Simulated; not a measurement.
Results of a calculation; reference values are marked as such.
Ionisation of Th, [Rn] 6d2 7s2, to Th+, [Rn] 6d1 7s2, under several functionals. Dirac Kohn-Sham, spin-unpolarised, spherical densities, point nucleus; open shells fill j = l - 1/2 first; a radial shooting solver on a logarithmic mesh with Libxc functionals.

\begin{tabular}{lrrrrrr}
functional & E(Th) (hartree) & Exc (hartree) & IE (eV) & -e(HOMO) (eV) & <r> HOMO (bohr) & IE error (eV) \\ \hline
LDA (Slater exchange, Perdew-Zunger correlation) & -26523.0775 & -445.9752 & 6.581 & 3.390 & 3.077 & +0.275 \\
OLYP & -26545.1886 & -468.4400 & 6.228 & 3.046 & 3.054 & -0.078 \\
LDA (Slater exchange, Perdew-Wang correlation) & -26523.0644 & -445.9617 & 6.577 & 3.386 & 3.077 & +0.270 \\
Wu-Cohen GGA & -26534.9651 & -457.9646 & 6.460 & 3.274 & 3.076 & +0.153 \\
BP86 & -26539.2787 & -462.3108 & 6.553 & 3.374 & 3.081 & +0.246 \\
SOGGA & -26529.2077 & -452.1525 & 6.379 & 3.205 & 3.078 & +0.073 \\
\end{tabular}

NIST Atomic Spectra Database: 6.307 eV (measured). Closest: SOGGA. The Delta-SCF values span 0.35 eV, the total energies 22.12 hartree. The highest occupied level is 6d3/2. Spin polarisation and multiplet splitting are left out, so open shells lie too high by an amount that depends on their filling.

Beside tabulated values, note that spin-unpolarised runs miss the spin-polarisation part of the exchange energy of open shells.

Run times: 12 timed runs behind this needed 0.26 to 0.32 s of wall time each (median 0.28 s), on one thread (processor not recorded).
